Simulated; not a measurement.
Consider the substitution at a C–O bond: `BC([SiH3])OC` + `[SiH3]S` → `BC([SiH3])S[SiH3]` + CH₃OH.

Calculated with an electronic-structure code (gas phase, PBE0-D4/def2-TZVP geometries, no zero-point term in ΔE). CBS: MP2 limit from def2 TZ/QZ plus the TZ coupled-cluster correction, frozen cores. This one scheme is used for every species. Functionals use def2-TZVPP. Each species was taken in one conformer, which may not be the lowest.

| level | ΔE (kJ/mol) |
| --- | --- |
| ωB97X-V | -36.4 |
| r2SCAN | -30.5 |

**Question.** What does CCSD(T)/CBS give? (An estimate is asked.)

**Answer.** The program gave: -45.8 kJ/mol. The listed levels differ from it by 9.4, 15.3 kJ/mol.

Largest T1 diagnostic among the species: 0.013.

The D4 term adds −8.8 kJ/mol with B3LYP and −4.8 kJ/mol with PBE0; it sums over pairs of atoms, weighted by their polarisabilities, and B3LYP, whose exchange is more repulsive, gets the larger term. From PBE to PBE0 (25 % exact exchange), in def2-TZVPP and without D4, ΔE moves by −6.5 kJ/mol.

B3LYP here is the variant with VWN-RPA as its local correlation; programs differ in this.

CCSD(T)/CBS has its own doubt, a few kJ/mol and more with outer-core shells, so smaller differences from it don't rank the levels.

Wall-clock times of runs on species here (6 to 14 atoms): PBE0-D4/def2-TZVPP single point (4 runs), 1.2 to 6.5 s each; CCSD(T)/def2-TZVPP single point (4 runs), 6.5 s to 17 min each. They ran on 2 to 4 threads of Arm Neoverse V1 (where recorded). Some hosts were shared with other jobs. The program was a development build.
